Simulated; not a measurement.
Results of a calculation; reference values are marked as such.
Ds4+, configuration [Rn] 5f14 6d5 7p1 (not the ground configuration). Code: a radial shooting solver on a logarithmic mesh with Libxc functionals. Model: scalar-relativistic Kohn-Sham, PBEsol, spin-polarised, spherical densities, finite nucleus; open shells are filled with parallel spins first (spin-orbit coupling, left out, can overturn this in heavy ions); Fermi nuclear charge, rms radius 6.05 fm (estimated from 0.836 A^(1/3) + 0.57 fm).

Normalised radial functions P(r) = r R(r), r in bohr:

```
   r/bohr * 5f up, o 6p down (the largest magnitude, 1.14, reaches the edge; | marks zero, & curves that meet)
 0.001858                             &
 0.002979                             *o
 0.004737                             *o
 0.007595                             * o
  0.01208                             *   o
  0.01921                             *    o
   0.0308                             |*   o
  0.04898                            o| *
  0.07853                      o      |      *
   0.1249                           o |             *
   0.2002                             |         o     *
   0.3184                         o  *|
   0.5065   *             o           |
   0.8119  *                          |                o
    1.291                  *          |                       o
     2.07                           * |      o
    3.293                             *o
    5.279                             &
    8.395                             &
```

5f up: eigenvalue -107.34 eV, 1 radial node at r = 0.310 bohr, <r> = 0.751 bohr, 90 % of the charge inside 1.14 bohr. 6p down: eigenvalue -100.99 eV, 4 radial nodes at r = 0.0465, 0.132, 0.295, 0.635 bohr, <r> = 1.20 bohr, 90 % of the charge inside 1.70 bohr.

Time and hardware: the calculation behind this took 0.43 s on one thread (processor not recorded).
